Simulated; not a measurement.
**Molecular dynamics of BBrH4**

input.yaml

```yaml
crystal:
  periodic: [false, false, false]
  atoms:
    - { symbol: B, position_ang: [0.3417, 0.052, -0.3432] }
    - { symbol: H, position_ang: [-1.134, 0.1312, -0.6684] }
    - { symbol: H, position_ang: [0.8109, 1.1095, -0.4484] }
    - { symbol: H, position_ang: [0.775, -0.9276, -0.7919] }
    - { symbol: H, position_ang: [-0.872, -0.0269, 0.2622] }
    - { symbol: Br, position_ang: [0.0783, -0.3383, 1.9897] }
magnetization:
  spin_polarized: true
basis:
  gaussian: { orbitals: def2-SVP }
hamiltonian:
  xc: hf
md:
  timestep: 0.5
  n_steps: 150
  ensemble: nve
  temperature: 300.0
  initial_velocities: maxwell_boltzmann
  seed: 866882
```

Launched with:

```bash
$ dft run input.yaml --threads 1 --pin off --max-ram 2048MiB --backend cpu --events-out ev --progress --plain --runs-dir out
```

It starts from a rough guess of a transition structure, not a stationary point.

Output, in part (one step line in 6, the closing report, with atoms numbered from 0):

```
md step     0: t =     0.00 fs  T =   300.0 K  F+E_penalty+E_count = -70722.72452936 eV  E_kin = 0.155112 eV  conserved = -70722.56941736 eV  (40 SCF iters)
md step     6: t =     3.00 fs  T =   774.1 K  F+E_penalty+E_count = -70722.97343390 eV  E_kin = 0.400253 eV  conserved = -70722.57318129 eV  (37 SCF iters)
md step    12: t =     6.00 fs  T =   655.5 K  F+E_penalty+E_count = -70722.91084902 eV  E_kin = 0.338935 eV  conserved = -70722.57191430 eV  (36 SCF iters)
md step    18: t =     9.00 fs  T =   654.3 K  F+E_penalty+E_count = -70722.90805022 eV  E_kin = 0.338300 eV  conserved = -70722.56975044 eV  (38 SCF iters)
md step    24: t =    12.00 fs  T =  1366.2 K  F+E_penalty+E_count = -70723.27941690 eV  E_kin = 0.706364 eV  conserved = -70722.57305290 eV  (33 SCF iters)
md step    30: t =    15.00 fs  T =  1452.5 K  F+E_penalty+E_count = -70723.32213445 eV  E_kin = 0.751025 eV  conserved = -70722.57110906 eV  (35 SCF iters)
md step    36: t =    18.00 fs  T =  1800.0 K  F+E_penalty+E_count = -70723.49944835 eV  E_kin = 0.930659 eV  conserved = -70722.56878893 eV  (36 SCF iters)
md step    42: t =    21.00 fs  T =  2598.2 K  F+E_penalty+E_count = -70723.91586585 eV  E_kin = 1.343351 eV  conserved = -70722.57251532 eV  (32 SCF iters)
md step    48: t =    24.00 fs  T =  2861.7 K  F+E_penalty+E_count = -70724.05263765 eV  E_kin = 1.479623 eV  conserved = -70722.57301478 eV  (35 SCF iters)
md step    54: t =    27.00 fs  T =  2760.7 K  F+E_penalty+E_count = -70724.00037318 eV  E_kin = 1.427392 eV  conserved = -70722.57298074 eV  (35 SCF iters)
md step    60: t =    30.00 fs  T =  2539.9 K  F+E_penalty+E_count = -70723.88573537 eV  E_kin = 1.313254 eV  conserved = -70722.57248115 eV  (34 SCF iters)
md step    66: t =    33.00 fs  T =  2281.1 K  F+E_penalty+E_count = -70723.74782990 eV  E_kin = 1.179429 eV  conserved = -70722.56840052 eV  (31 SCF iters)
md step    72: t =    36.00 fs  T =  2784.4 K  F+E_penalty+E_count = -70724.00945592 eV  E_kin = 1.439635 eV  conserved = -70722.56982056 eV  (31 SCF iters)
md step    78: t =    39.00 fs  T =  3126.6 K  F+E_penalty+E_count = -70724.18815020 eV  E_kin = 1.616584 eV  conserved = -70722.57156664 eV  (35 SCF iters)
md step    84: t =    42.00 fs  T =  3380.2 K  F+E_penalty+E_count = -70724.32205514 eV  E_kin = 1.747709 eV  conserved = -70722.57434644 eV  (35 SCF iters)
md step    90: t =    45.00 fs  T =  3258.2 K  F+E_penalty+E_count = -70724.25923934 eV  E_kin = 1.684627 eV  conserved = -70722.57461232 eV  (35 SCF iters)
md step    96: t =    48.00 fs  T =  2788.4 K  F+E_penalty+E_count = -70724.01072938 eV  E_kin = 1.441701 eV  conserved = -70722.56902883 eV  (31 SCF iters)
md step   102: t =    51.00 fs  T =  2668.0 K  F+E_penalty+E_count = -70723.94688502 eV  E_kin = 1.379458 eV  conserved = -70722.56742739 eV  (32 SCF iters)
md step   108: t =    54.00 fs  T =  2495.0 K  F+E_penalty+E_count = -70723.86025816 eV  E_kin = 1.290000 eV  conserved = -70722.57025865 eV  (29 SCF iters)
md step   114: t =    57.00 fs  T =  2613.6 K  F+E_penalty+E_count = -70723.92606354 eV  E_kin = 1.351361 eV  conserved = -70722.57470274 eV  (36 SCF iters)
md step   120: t =    60.00 fs  T =  2685.1 K  F+E_penalty+E_count = -70723.96341035 eV  E_kin = 1.388307 eV  conserved = -70722.57510345 eV  (37 SCF iters)
md step   126: t =    63.00 fs  T =  2604.3 K  F+E_penalty+E_count = -70723.91587671 eV  E_kin = 1.346525 eV  conserved = -70722.56935122 eV  (31 SCF iters)
md step   132: t =    66.00 fs  T =  2934.7 K  F+E_penalty+E_count = -70724.08417876 eV  E_kin = 1.517360 eV  conserved = -70722.56681889 eV  (36 SCF iters)
md step   138: t =    69.00 fs  T =  3078.7 K  F+E_penalty+E_count = -70724.16147352 eV  E_kin = 1.591811 eV  conserved = -70722.56966261 eV  (31 SCF iters)
md step   144: t =    72.00 fs  T =  3385.6 K  F+E_penalty+E_count = -70724.32609078 eV  E_kin = 1.750505 eV  conserved = -70722.57558587 eV  (33 SCF iters)
md step   150: t =    75.00 fs  T =  3154.6 K  F+E_penalty+E_count = -70724.20600827 eV  E_kin = 1.631043 eV  conserved = -70722.57496513 eV  (35 SCF iters)
Total energy: -70724.20600827 eV, -2599.0666322154 hartree
Atom 0 at     0.770512    -0.029819     0.290077 Å, force    -0.311992    -0.012640    -2.125493 eV/Å
Atom 1 at    -6.040252     0.431285    -3.295285 Å, force     0.282484    -0.014002     0.062488 eV/Å
Atom 2 at     0.904223     1.021007    -0.195876 Å, force     0.387534     0.986085     0.293622 eV/Å
Atom 3 at     0.805528    -0.916382    -0.472808 Å, force     0.370614    -0.798338    -0.148771 eV/Å
Atom 4 at    -5.304407     0.394639    -3.132540 Å, force    -0.282589     0.013995    -0.062557 eV/Å
Atom 5 at     0.136533    -0.335360     1.972778 Å, force    -0.446051    -0.175100     1.980711 eV/Å
Dipole moment:     0.076690     0.023067    -0.091398 e Å
```

The run went to its last step. The conserved energy stayed within 1 meV per atom of its start (net change -0.92 meV per atom), so the integration is sound. The system heated up, since it started high on the potential surface and ran downhill. A run of 0.075 ps of so small a system gives no equilibrium averages. The orbitals stay closed-shell, which can raise the energy where a bond breaks towards radicals; this wasn't checked here.

The step under study would form B1–Br6, H2–H5 and break B1–H2, H5–Br6. These pairs go: B1–Br6 2.38 → 1.82 Å, H2–H5 0.98 → 0.75 Å, B1–H2 1.51 → 7.71 Å, H5–Br6 2.00 → 7.50 Å. In the last frame they stand as after the step (other bonds may differ from the relaxed reactants and products). Also parted: B1–H5 1.36 → 6.99 Å. It ends as BBrH2 + H2. Pairs count as bonded within 1.25 times the sum of covalent radii (0.12 Å more for H–H).

Last frame:

```xyz
6
Properties=species:S:1:pos:R:3
B 0.770 -0.030 0.290
H -6.040 0.431 -3.295
H 0.904 1.021 -0.196
H 0.805 -0.916 -0.473
H -5.304 0.395 -3.132
Br 0.137 -0.335 1.973
```

The run took 110 s on 1 thread of Arm Neoverse V2, on a shared host, peak memory 0.13 GiB.
